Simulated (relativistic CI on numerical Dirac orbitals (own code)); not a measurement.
## Calculated levels, Fm⁴⁹⁺

Method of calculation: Dirac-Coulomb-Breit CI, orbitals from a KLI potential per configuration, model QED (radiative potential, 1s self-energy scaled to tabulated hydrogen-like ionisation energies), unscaled Slater integrals (own radial code, finite nucleus).

Configuration list (outside the closed core [Ar] 3d10): 4s2.4p6.4d10.4f5, 4s2.4p6.4d9.4f6, 4s2.4p6.4d10.4f4.5s, 4s2.4p5.4d10.4f6, 4s2.4p6.4d10.4f4.5p, 4s2.4p6.4d10.4f3.5s2, 4s.4p6.4d10.4f6, 4s2.4p6.4d10.4f3.5s.5p, 4s2.4p6.4d10.4f4.5d, 4s2.4p6.4d10.4f3.5p2, 4s2.4p6.4d10.4f3.5s.5d, 4p6.4d10.4f7, 4s2.4p5.4d10.4f4.5s2. Levels of other configurations are missing.

The lowest level is 4s2.4p6.4d10.4f5 4G°_5/2, with 35 % of that term; Hund's rules for 4s2.4p6.4d10.4f5 give 6H° with J = 5/2, of which the calculation keeps J, while another term leads.

| No. | Configuration | Term | J | E (eV) | % | Landé g | Lifetime (s) | jj configuration (%) |
| --- | --- | --- | --- | --- | --- | --- | --- | --- |
| 1 | 4s2.4p6.4d10.4f5 | 4G° | 5/2 | 0.0000 | 35 | 0.740 |  | 4f5/2^5 (95) |
| 2 | 4s2.4p6.4d10.4f5 | 6H° | 7/2 | 17.8734 | 42 | 0.967 | 8.36e-06 | 4f5/2^4 4f7/2 (96) |
| 3 | 4s2.4p6.4d10.4f5 | 6H° | 5/2 | 19.4866 | 32 | 0.907 | 9.62e-06 | 4f5/2^4 4f7/2 (93) |
| 4 | 4s2.4p6.4d10.4f5 | 4F° | 3/2 | 20.4385 | 37 | 0.838 | 1.59e-05 | 4f5/2^4 4f7/2 (97) |
| 5 | 4s2.4p6.4d10.4f5 | 6F° | 1/2 | 22.4470 | 39 | -0.090 | 4.46e-03 | 4f5/2^4 4f7/2 (93) |
| 6 | 4s2.4p6.4d10.4f5 | 2L° | 15/2 | 23.4403 | 28 | 0.990 |  | 4f5/2^4 4f7/2 (98) |
| 7 | 4s2.4p6.4d10.4f5 | 6H° | 9/2 | 24.1271 | 26 | 1.003 | 2.82e-04 | 4f5/2^4 4f7/2 (88) |
| 8 | 4s2.4p6.4d10.4f5 | 4I° | 11/2 | 25.8191 | 21 | 1.001 | 2.00e-02 | 4f5/2^4 4f7/2 (92) |
| 9 | 4s2.4p6.4d10.4f5 | 2K° | 13/2 | 26.5159 | 21 | 0.993 | 6.68e-03 | 4f5/2^4 4f7/2 (91) |
| 10 | 4s2.4p6.4d10.4f5 | 6F° | 7/2 | 27.9628 | 20 | 1.083 | 6.89e-05 | 4f5/2^4 4f7/2 (80) |
| 11 | 4s2.4p6.4d10.4f5 | 2G° | 9/2 | 30.9374 | 17 | 1.090 | 2.10e-04 | 4f5/2^4 4f7/2 (82) |
| 12 | 4s2.4p6.4d10.4f5 | 4P° | 5/2 | 33.4244 | 19 | 1.268 | 3.78e-05 | 4f5/2^4 4f7/2 (83) |
| 13 | 4s2.4p6.4d10.4f5 | 4G° | 11/2 | 34.5298 | 25 | 1.120 | 4.18e-04 | 4f5/2^4 4f7/2 (80) |
| 14 | 4s2.4p6.4d10.4f5 | 4P° | 3/2 | 36.3128 | 27 | 1.521 | 2.20e-04 | 4f5/2^4 4f7/2 (91) |
| 15 | 4s2.4p6.4d10.4f5 | 6H° | 9/2 | 40.1428 | 32 | 1.019 | 4.28e-06 | 4f5/2^3 4f7/2^2 (89) |
| 16 | 4s2.4p6.4d10.4f5 | 6F° | 5/2 | 41.0197 | 32 | 0.908 | 3.77e-06 | 4f5/2^3 4f7/2^2 (93) |
| 17 | 4s2.4p6.4d10.4f5 | 4M° | 15/2 | 41.9322 | 35 | 1.059 | 9.36e-06 | 4f5/2^3 4f7/2^2 (97) |
| 18 | 4s2.4p6.4d10.4f5 | 4F° | 3/2 | 42.4466 | 48 | 0.751 | 5.82e-06 | 4f5/2^3 4f7/2^2 (96) |
| 19 | 4s2.4p6.4d10.4f5 | 6H° | 11/2 | 42.4698 | 41 | 1.036 | 8.48e-06 | 4f5/2^3 4f7/2^2 (86) |
| 20 | 4s2.4p6.4d10.4f5 | 2G° | 7/2 | 43.1617 | 24 | 1.029 | 5.35e-06 | 4f5/2^3 4f7/2^2 (83) |
| 21 | 4s2.4p6.4d10.4f5 | 2P° | 1/2 | 43.2027 | 52 | 0.214 | 5.72e-06 | 4f5/2^3 4f7/2^2 (92) |
| 22 | 4s2.4p6.4d10.4f5 | 4L° | 13/2 | 43.2715 | 33 | 1.047 | 1.05e-05 | 4f5/2^3 4f7/2^2 (90) |
| 23 | 4s2.4p6.4d10.4f5 | 4M° | 17/2 | 44.0418 | 53 | 1.015 | 1.23e-05 | 4f5/2^3 4f7/2^2 (99) |
| 24 | 4s2.4p6.4d10.4f5 | 4G° | 7/2 | 45.9104 | 34 | 1.030 | 1.08e-05 | 4f5/2^3 4f7/2^2 (84) |
| 25 | 4s2.4p6.4d10.4f5 | 2D° | 5/2 | 46.3277 | 19 | 1.130 | 6.45e-06 | 4f5/2^3 4f7/2^2 (81) |
| 26 | 4s2.4p6.4d10.4f5 | 6F° | 9/2 | 46.9088 | 29 | 1.069 | 1.08e-05 | 4f5/2^3 4f7/2^2 (82) |
| 27 | 4s2.4p6.4d10.4f5 | 4D° | 7/2 | 47.1735 | 26 | 1.260 | 4.83e-05 | 4f5/2^4 4f7/2 (63) |
| 28 | 4s2.4p6.4d10.4f5 | 4L° | 15/2 | 47.4620 | 49 | 1.001 | 1.88e-05 | 4f5/2^3 4f7/2^2 (96) |
| 29 | 4s2.4p6.4d10.4f5 | 2N° | 19/2 | 47.7117 | 36 | 1.028 | 2.65e-03 | 4f5/2^3 4f7/2^2 (95) |
| 30 | 4s2.4p6.4d10.4f5 | 4H° | 9/2 | 47.9230 | 32 | 1.038 | 1.53e-05 | 4f5/2^3 4f7/2^2 (91) |
| 31 | 4s2.4p6.4d10.4f5 | 2N° | 21/2 | 47.9278 | 47 | 1.031 | 2.16e+01 | 4f5/2^3 4f7/2^2 (98) |
| 32 | 4s2.4p6.4d10.4f5 | 4P° | 3/2 | 48.3678 | 37 | 1.540 | 1.27e-05 | 4f5/2^3 4f7/2^2 (92) |
| 33 | 4s2.4p6.4d10.4f5 | 2M° | 17/2 | 48.6384 | 51 | 0.998 | 7.87e-03 | 4f5/2^3 4f7/2^2 (98) |
| 34 | 4s2.4p6.4d10.4f5 | 4I° | 11/2 | 48.7878 | 24 | 1.027 | 2.47e-05 | 4f5/2^3 4f7/2^2 (93) |
| 35 | 4s2.4p6.4d10.4f5 | 4K° | 13/2 | 49.0023 | 40 | 0.996 | 1.81e-05 | 4f5/2^3 4f7/2^2 (95) |
| 36 | 4s2.4p6.4d10.4f5 | 2K° | 13/2 | 49.5705 | 33 | 1.020 | 2.12e-05 | 4f5/2^3 4f7/2^2 (96) |
| 37 | 4s2.4p6.4d10.4f5 | 4F° | 9/2 | 50.8824 | 23 | 1.058 | 9.51e-06 | 4f5/2^3 4f7/2^2 (93) |
| 38 | 4s2.4p6.4d10.4f5 | 6F° | 11/2 | 50.9661 | 27 | 1.102 | 1.09e-05 | 4f5/2^3 4f7/2^2 (73) |
| 39 | 4s2.4p6.4d10.4f5 | 4G° | 5/2 | 51.0750 | 39 | 0.843 | 1.70e-05 | 4f5/2^3 4f7/2^2 (90) |
| 40 | 4s2.4p6.4d10.4f5 | 2K° | 15/2 | 52.6723 | 40 | 1.069 | 3.54e-05 | 4f5/2^3 4f7/2^2 (95) |
| 41 | 4s2.4p6.4d10.4f5 | 4D° | 7/2 | 53.1401 | 24 | 1.126 | 1.26e-05 | 4f5/2^3 4f7/2^2 (83) |
| 42 | 4s2.4p6.4d10.4f5 | 4G° | 5/2 | 53.5324 | 39 | 1.104 | 6.42e-06 | 4f5/2^3 4f7/2^2 (92) |
| 43 | 4s2.4p6.4d10.4f5 | 2H° | 11/2 | 54.1526 | 39 | 0.998 | 1.41e-05 | 4f5/2^3 4f7/2^2 (93) |
| 44 | 4s2.4p6.4d10.4f5 | 2D° | 3/2 | 54.8819 | 28 | 1.261 | 1.36e-05 | 4f5/2^3 4f7/2^2 (95) |
| 45 | 4s2.4p6.4d10.4f5 | 4H° | 7/2 | 54.9109 | 31 | 0.911 | 2.58e-05 | 4f5/2^3 4f7/2^2 (91) |

Energies count from the lowest computed level; ° marks odd parity; lifetimes are radiative, by E1, M1, E2, M2 decay to levels of this space only; some are left blank where a channel outside the calculation adds to the decay or the decay crosses a small, uncertain gap. Filled j subshells are mostly left out of the jj labels.

The mean weight of the leading LS term, summed over parents, in these 45 levels is 33 %, and that of the leading jj configuration (from the same eigenvectors) 90 %, so jj coupling describes them better and the LS labels are nominal.

At this charge energies of transitions that change n are usually good to better than 1 %, and those within a shell (Δn = 0) to a few per cent.

LS names give the leading component of a level, which can be under half, so a name can repeat, a term be missing and a line seem to break the LS rules.

Cost: the run behind this took 20 s on one thread (processor not recorded).
